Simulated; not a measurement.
# Abstraction of H: CH7NSi + GeH2Br → CH6NSi + GeH3Br

Species: CH7NSi `CN[SiH3]`, singlet; GeH2Br `[GeH2][Br]`, doublet; CH6NSi `CN[SiH2]`, doublet; GeH3Br `[GeH3][Br]`, singlet. A radical takes H: the energy is the difference in strength between the Si–H bond broken and the Ge–H bond made.

Shapes, held fixed at every level: PBE0-D4/def2-TZVP. Flexible molecules stand in one conformer, not always the lowest. Programs: an electronic-structure code. The zero-point and thermal change to 298 K, harmonic and unscaled (PBE0-D4/def2-TZVP), is -0.7 kJ/mol.

```
               level                    kind  ΔH(298 K) (kJ/mol)  less CCSD/def2-SVP core time (sum over the molecules)
      MP2/def2-TZVPP     perturbation theory               +24.0                -0.3                                  –
    SPW92/def2-TZVPP                     LDA               +15.1                -9.2                               13 s
r2SCAN-D4/def2-TZVPP                meta-GGA               +20.7                -3.6                               47 s
 BHLYP-D4/def2-TZVPP           global hybrid               +29.3                +5.0                               30 s
  wB97X-V/def2-TZVPP  range-separated hybrid               +24.5                +0.2                               76 s
    CCSD(T)/def2-SVP   coupled cluster or CI               +23.4                -0.9                               32 s
       CCSD/def2-SVP   coupled cluster or CI               +24.3                 0.0                                  –
```

The highest level, CCSD/def2-SVP, gives ΔH(298 K) = +24.3 kJ/mol; the levels span +15.1 to +29.3. The column of differences is taken from that level and isn't an error. No measured value is set beside it here. Open shells run unrestricted. Relativity is left out for Br, Ge. Outer-core shells of Br, Ge are correlated, in sets that cover them unevenly. Core time is wall time times threads, on shared x86 and Arm servers, and rough.

Run times: 28 timed runs behind this (inputs of 4 to 10 atoms) took 0.4 s to 2.8 min of wall time each (median 5 s), on 2 to 4 threads of Arm Neoverse V2 (where recorded). Of these: MP2/def2-TZVPP single point (9 atoms), 3.2 s on 2 threads; CCSD(T)/def2-SVP single point (4 runs, 4 to 10 atoms), 1.1 to 5.5 s each on 2 to 4 threads; wB97X-V/def2-TZVPP single point (4 runs, 4 to 10 atoms), 2.5 to 13 s each on 2 to 4 threads; PBE0-D4/def2-TZVP vibrational analysis (4 runs, 4 to 10 atoms), 21 s to 2.8 min each on 2 to 4 threads. Each time covers all that its run computed. Some hosts were shared, and the program was a development build.
